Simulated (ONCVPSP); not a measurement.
**Building the ONCV potential for francium (Fr) (PBE, scalar-relativistic).**

The input file (ONCVPSP 4.0.1):

```
# ATOM AND REFERENCE CONFIGURATION
# atsym  z   nc   nv     iexc    psfile
  Fr 87.00   13    3        4      upf
#
#   n    l    f
    1    0    2.00
    2    0    2.00
    2    1    6.00
    3    0    2.00
    3    1    6.00
    3    2   10.00
    4    0    2.00
    4    1    6.00
    4    2   10.00
    4    3   14.00
    5    0    2.00
    5    1    6.00
    5    2   10.00
    6    0    2.00
    6    1    6.00
    7    0    1.00
#
# PSEUDOPOTENTIAL AND OPTIMIZATION
# lmax
    2
#
#   l,   rc,      ep,       ncon, nbas, qcut
    0    3.25    0.00    5    8    3.60
    1    2.60    0.00    4    9    5.80
    2    2.60    0.02    5    9    3.10
#
# LOCAL POTENTIAL
# lloc, lpopt,  rc(5),   dvloc0
    2    5    2.60    0.00
#
# VANDERBILT-KLEINMAN-BYLANDER PROJECTORs
# l, nproj, debl
    0    2    2.30
    1    2    2.30
    2    0    0.60
#
# MODEL CORE CHARGE
# icmod, fcfact, rcfact
    3    3.50    1.05
#
# LOG DERIVATIVE ANALYSIS
# epsh1, epsh2, depsh
   -3.00    5.00    0.02
#
# OUTPUT GRID
# rlmax, drl
    6.00    0.01
#
# TEST CONFIGURATIONS
# ncnf
    4
# nvcnf
#   n    l    f
    3
    6    0    2.00
    6    1    6.00
    7    0    0.00
#
    3
    6    0    2.00
    6    1    6.00
    7    0    0.50
#
    4
    6    0    2.00
    6    1    6.00
    7    0    0.00
    7    1    1.00
#
    3
    6    0    2.00
    6    1    5.00
    7    0    1.00
#
```

Command:

```bash
oncvpsp.x < Fr.dat > Fr.out
```

Resulting log (shortened: citation, most of the input echo, consistency checks and plot data are left out):

```
ONCVPSP  (Optimized Norm-Conservinng Vanderbilt PSeudopotential)
scalar-relativistic version 4.0.1

#   n    l    f        energy (Ha)
    1    0    2.00    -3.7271287E+03
    2    0    2.00    -6.8182246E+02
    2    1    6.00    -5.7606115E+02
    3    0    2.00    -1.6818515E+02
    3    1    6.00    -1.3839293E+02
    3    2   10.00    -1.1038571E+02
    4    0    2.00    -4.0691539E+01
    4    1    6.00    -3.0945180E+01
    4    2   10.00    -2.0409460E+01
    4    3   14.00    -8.9731875E+00
    5    0    2.00    -8.1504675E+00
    5    1    6.00    -5.2751474E+00
    5    2   10.00    -2.1175010E+00
    6    0    2.00    -1.0457281E+00
    6    1    6.00    -4.4863360E-01
    7    0    1.00    -7.9727382E-02

Reference configufation results
  iterations    25
  all-electron total energy (Ha)   -2.42585996D+04

Begin loop to  construct optimized pseudo wave functions
and semi-local pseudopoentials for all angular momenta

Calculating optimized projector #   1

 for l=   0

    Fraction of norm inside rc  0.983352
    Optimizing pswf for qcut=   3.60 a_B^-1,  ecut=   6.50 Ha
    Residual kinetic energy error=  4.79D-05 Ha

    Energy error per electron        Cutoff
         Ha          eV             Ha
         0.01000     0.27211        1.89
         0.00100     0.02721        4.72
         0.00010     0.00272        6.02
         0.00001     0.00027       13.81

Calculating optimized projector #   2

 for l=   0

    Fraction of norm inside rc  0.096218
    Optimizing pswf for qcut=   3.60 a_B^-1,  ecut=   6.50 Ha
    Residual kinetic energy error=  3.82D-05 Ha

    Energy error per electron        Cutoff
         Ha          eV             Ha
         0.01000     0.27211        1.24
         0.00100     0.02721        4.08
         0.00010     0.00272        5.83
         0.00001     0.00027       10.74

   Wellstate for l =  1  n =  8
     eigenvalue =   1.8514
     asymptotic potential =   2.3514
     half-point radius =  4.2652

Calculating optimized projector #   1

 for l=   1

    Fraction of norm inside rc  0.711753
    Optimizing pswf for qcut=   5.80 a_B^-1,  ecut=  16.80 Ha
    Residual kinetic energy error=  3.44D-08 Ha

    Energy error per electron        Cutoff
         Ha          eV             Ha
         0.01000     0.27211        6.40
         0.00100     0.02721        9.47
         0.00010     0.00272       11.75
         0.00001     0.00027       13.45

Calculating optimized projector #   2

 for l=   1

    Fraction of norm inside rc  0.187620
    Optimizing pswf for qcut=   5.80 a_B^-1,  ecut=  16.80 Ha
    Residual kinetic energy error=  1.19D-06 Ha

    Energy error per electron        Cutoff
         Ha          eV             Ha
         0.01000     0.27211        8.67
         0.00100     0.02721       12.02
         0.00010     0.00272       14.02
         0.00001     0.00027       15.86

   Wellstate for l =  2  n =  6
     eigenvalue =   0.0200
     asymptotic potential =   0.5200
     half-point radius = 11.2758

Calculating optimized projector #   1

 for l=   2

    Fraction of norm inside rc  0.136525
    Optimizing pswf for qcut=   3.11 a_B^-1,  ecut=   4.83 Ha
    Residual kinetic energy error=  3.97D-05 Ha

    Energy error per electron        Cutoff
         Ha          eV             Ha
         0.01000     0.27211        1.66
         0.00100     0.02721        2.58
         0.00010     0.00272        3.79
         0.00001     0.00027       35.27

Construct Vanderbilt / Kleinmman-Bylander projectors

B matrix Hermiticity error, ll=   0
   1   2    5.2462E-05

  Orthonormal projector coefficients  1.7354E+00 -1.0447E+00

B matrix Hermiticity error, ll=   1
   1   2   -1.9996E-04

  Orthonormal projector coefficients  6.7472E+00 -4.1954E-01

Model core correction analysis
  based on d2Exc/dn_idn_j

d2excae - all-electron derivatives

   -2.253826D-02   -1.739006D-02   -1.275513D-03
   -1.738994D-02   -1.953333D-02   -3.467677D-03
   -1.274620D-03   -3.463454D-03   -2.875769D-02

d2excps - pseudofunction derivatives with no core correction

   -3.880764D-02   -2.071165D-02   -2.530860D-03
   -2.071158D-02   -2.173263D-02   -3.703749D-03
   -2.531621D-03   -3.699527D-03   -2.888381D-02

rms 2nd derivative error    5.724016E-03

rmatch, rhocmatch    1.5369    1.6908

Teter function model core charge with specified parameters

d2excps - pseudofunction derivatives with core correction

   -2.773847D-02   -1.884464D-02   -1.716056D-03
   -1.884473D-02   -2.121485D-02   -3.573048D-03
   -1.715232D-03   -3.568805D-03   -2.882306D-02

rms 2nd derivative error    1.958360E-03

Pseudoatom total energy  -19.399415

Diagnostic tests using Vanderbilt-Kleinman-Bylander pseudopotentials
  1 or more projectors used as specified by nproj input data

   l    rcore       rmatch      e in        delta e   norm test  slope test

   0   3.2657132   3.3648674  -1.0457281   0.0000003   1.0001137   1.0001063
   0   3.2657132   3.3648674  -0.0797274   0.0000002   1.0000091   1.0000073

   1   2.6016854   2.6806782  -0.4486336  -0.0000012   1.0000480   1.0000547
   1   2.6016854   2.6806782   1.8513664   0.0000283   1.0001485   1.0001485

   2   2.6016854   2.6806782   0.0200000   0.0000010   1.0000005   1.0000005

 Testing for bound ghosts
   n   l    E NL Schr. Eq   E Basis Diag.   E Cutoff

   1   0       -1.045728       -1.039956     24.90
   2   0       -0.079727       -0.070247     24.90

   2   1       -0.448635       -0.448563     58.39

 Testing for highly-localized positive-energy ghosts
       l    <radius>/rc     E Basis Diag.   E Cutoff

       1        0.997165       15.027562     58.39  WARNING - GHOST(+)

Test configuration 0

   n   l     f        eae           eps        diff
   1   0  2.0000-3727.12866020
   2   0  2.0000 -681.82246251
   2   1  6.0000 -576.06114820
   3   0  2.0000 -168.18515106
   3   1  6.0000 -138.39292918
   3   2 10.0000 -110.38571366
   4   0  2.0000  -40.69153879
   4   1  6.0000  -30.94518012
   4   2 10.0000  -20.40946043
   4   3 14.0000   -8.97318746
   5   0  2.0000   -8.15046751
   5   1  6.0000   -5.27514736
   5   2 10.0000   -2.11750101
   6   0  2.0000   -1.04572810   -1.04572777    3.27D-07
   6   1  6.0000   -0.44863360   -0.44863478   -1.18D-06
   7   0  1.0000   -0.07972738   -0.07972721    1.73D-07

    Total energies and differences
      AE_ref= -2.42585996D+04  AE_tst= -2.42585996D+04  dif=  0.00D+00
      PS_ref= -1.93994152D+01  PS_tst= -1.93994152D+01  dif= -1.78D-14
      PSP excitation error=  1.78D-14

Test configuration 1

   n   l     f        eae           eps        diff
   1   0  2.0000-3727.32409134
   2   0  2.0000 -682.01783622
   2   1  6.0000 -576.25650501
   3   0  2.0000 -168.38054762
   3   1  6.0000 -138.58832229
   3   2 10.0000 -110.58110836
   4   0  2.0000  -40.88690573
   4   1  6.0000  -31.14053488
   4   2 10.0000  -20.60480503
   4   3 14.0000   -9.16852902
   5   0  2.0000   -8.34564629
   5   1  6.0000   -5.47022407
   5   2 10.0000   -2.31235274
   6   0  2.0000   -1.23991364   -1.24057643   -6.63D-04
   6   1  6.0000   -0.63997185   -0.63994608    2.58D-05

    Total energies and differences
      AE_ref= -2.42585996D+04  AE_tst= -2.42584513D+04  dif=  1.48D-01
      PS_ref= -1.93994152D+01  PS_tst= -1.92511142D+01  dif=  1.48D-01
      PSP excitation error= -1.17D-05

Test configuration 2

   n   l     f        eae           eps        diff
   1   0  2.0000-3727.22023978
   2   0  2.0000 -681.91402233
   2   1  6.0000 -576.15270152
   3   0  2.0000 -168.27672063
   3   1  6.0000 -138.48449747
   3   2 10.0000 -110.47728251
   4   0  2.0000  -40.78309841
   4   1  6.0000  -31.03673531
   4   2 10.0000  -20.50101194
   4   3 14.0000   -9.06473795
   5   0  2.0000   -8.24195977
   5   1  6.0000   -5.36660207
   5   2 10.0000   -2.20887286
   6   0  2.0000   -1.13689705   -1.13714391   -2.47D-04
   6   1  6.0000   -0.53878084   -0.53877029    1.05D-05
   7   0  0.5000   -0.14720391   -0.14720434   -4.26D-07

    Total energies and differences
      AE_ref= -2.42585996D+04  AE_tst= -2.42585432D+04  dif=  5.64D-02
      PS_ref= -1.93994152D+01  PS_tst= -1.93430461D+01  dif=  5.64D-02
      PSP excitation error= -4.33D-06

Test configuration 3

   n   l     f        eae           eps        diff
   1   0  2.0000-3727.18342859
   2   0  2.0000 -681.87724762
   2   1  6.0000 -576.11591103
   3   0  2.0000 -168.24000207
   3   1  6.0000 -138.44777689
   3   2 10.0000 -110.44056201
   4   0  2.0000  -40.74639883
   4   1  6.0000  -31.00003314
   4   2 10.0000  -20.46430839
   4   3 14.0000   -9.02803675
   5   0  2.0000   -8.20525668
   5   1  6.0000   -5.32986885
   5   2 10.0000   -2.17209042
   6   0  2.0000   -1.10025490   -1.10086824   -6.13D-04
   6   1  6.0000   -0.50129179   -0.50128348    8.31D-06
   7   1  1.0000   -0.04676825   -0.04676697    1.28D-06

    Total energies and differences
      AE_ref= -2.42585996D+04  AE_tst= -2.42585406D+04  dif=  5.90D-02
      PS_ref= -1.93994152D+01  PS_tst= -1.93403681D+01  dif=  5.90D-02
      PSP excitation error= -3.59D-06

Test configuration 4

   n   l     f        eae           eps        diff
   1   0  2.0000-3727.49041775
   2   0  2.0000 -682.18252197
   2   1  6.0000 -576.42135094
   3   0  2.0000 -168.54429080
   3   1  6.0000 -138.75207274
   3   2 10.0000 -110.74485812
   4   0  2.0000  -41.04993764
   4   1  6.0000  -31.30348737
   4   2 10.0000  -20.76766725
   4   3 14.0000   -9.33129964
   5   0  2.0000   -8.50651847
   5   1  6.0000   -5.63060995
   5   2 10.0000   -2.47087189
   6   0  2.0000   -1.37704503   -1.37834376   -1.30D-03
   6   1  5.0000   -0.75579849   -0.75600315   -2.05D-04
   7   0  1.0000   -0.27425535   -0.27423307    2.23D-05

    Total energies and differences
      AE_ref= -2.42585996D+04  AE_tst= -2.42580015D+04  dif=  5.98D-01
      PS_ref= -1.93994152D+01  PS_tst= -1.88007683D+01  dif=  5.99D-01
      PSP excitation error= -4.93D-04
```

The run took about 4.6 s on one core of a shared server CPU.
